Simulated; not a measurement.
Species: the bohrium ion Bh+. Configuration: [Rn] 5f14 6d4 7s2.

Calculated with a radial shooting solver on a logarithmic mesh with Libxc functionals: scalar-relativistic Kohn-Sham, BLYP, spin-unpolarised, spherical densities, finite nucleus; Fermi nuclear charge, rms radius 5.97 fm (estimated from 0.836 A^(1/3) + 0.57 fm).

Energy parts (Ry):
part                        energy
total                  -82962.0577
kinetic                105812.1374
electron-nucleus      -217451.1981
Hartree                 29929.6757
exchange-correlation    -1252.6727

Orbitals (lengths in bohr, moments of r in powers of bohr):
| orbital | occ. | eigenvalue (Ry) | <r> |
|---|---|---|---|
| 1s | 2 | -12486.37 | 0.01069 |
| 2s | 2 | -2486.391 | 0.04483 |
| 2p | 6 | -1927.360 | 0.04411 |
| 3s | 2 | -657.8018 | 0.1165 |
| 3p | 6 | -507.5248 | 0.1247 |
| 3d | 10 | -407.0594 | 0.1146 |
| 4s | 2 | -182.9890 | 0.2489 |
| 4p | 6 | -134.2540 | 0.2757 |
| 4d | 10 | -95.97959 | 0.2847 |
| 4f | 14 | -59.08105 | 0.2720 |
| 5s | 2 | -45.37307 | 0.4965 |
| 5p | 6 | -29.38916 | 0.5695 |
| 5d | 10 | -15.79716 | 0.6490 |
| 6s | 2 | -7.85839 | 1.052 |
| 6p | 6 | -3.89744 | 1.326 |
| 5f | 14 | -3.34794 | 0.8297 |
| 7s | 2 | -1.09189 | 2.701 |
| 6d | 4 | -0.94536 | 2.055 |

The highest occupied level is 6d at -12.862 eV. The electron density at the nucleus is 2.568e+07 e/bohr^3 (large components only).

The run behind this needed 0.18 s on one thread (processor not recorded).
